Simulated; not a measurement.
Sg I, configuration [Rn] 5f14 6d4 7s1.5 7p0.5 (fractional occupations, a model configuration). Method: scalar-relativistic Kohn-Sham, exchange-only LDA, spin-polarised, spherical densities, point nucleus; open shells are filled with parallel spins first (spin-orbit coupling, left out, can overturn this in heavy ions); computed with a radial shooting solver on a logarithmic mesh with Libxc functionals.

Unscreened Slater integrals over Kohn-Sham orbitals (cm^-1). They are taken over the spin-up orbitals.

\begin{tabular}{lr}
integral & value \\ \hline
F0(7p,7p) & 41361 \\
F2(7p,7p) & 21671 \\
F0(7p,6d) & 51208 \\
F2(7p,6d) & 17710 \\
G1(7p,6d) & 11965 \\
G3(7p,6d) & 8356.7 \\
F0(7p,7s) & 49429 \\
G1(7p,7s) & 22777 \\
F0(7p,5f) & 54979 \\
F2(7p,5f) & 5969.1 \\
G2(7p,5f) & 1360.1 \\
G4(7p,5f) & 1205.3 \\
F0(6d,6d) & 85958 \\
F2(6d,6d) & 44007 \\
F4(6d,6d) & 28750 \\
F0(6d,7s) & 74255 \\
G2(6d,7s) & 29702 \\
F0(6d,5f) & 110840 \\
F2(6d,5f) & 29887 \\
F4(6d,5f) & 14486 \\
G1(6d,5f) & 12082 \\
G3(6d,5f) & 9847.6 \\
G5(6d,5f) & 7647.4 \\
F0(7s,7s) & 67773 \\
F0(7s,5f) & 86814 \\
G3(7s,5f) & 3754.9 \\
F0(5f,5f) & 229340 \\
F2(5f,5f) & 115090 \\
F4(5f,5f) & 75886 \\
F6(5f,5f) & 56042 \\
\end{tabular}

Derived for the open shells (J is the average intra-shell exchange parameter used in DFT+U). 6d: Racah B = F2/49 - 5 F4/441 = 572.1 cm^-1, C = 35 F4/441 = 2282 cm^-1, C/B = 3.99, F4/F2 = 0.653, J = (F2 + F4)/14 = 5197 cm^-1. 7p: J = F2/5 = 4334 cm^-1.

Timing: the calculation behind this took 0.58 s of wall time on one thread of Arm Neoverse N1. The host was shared with other jobs.
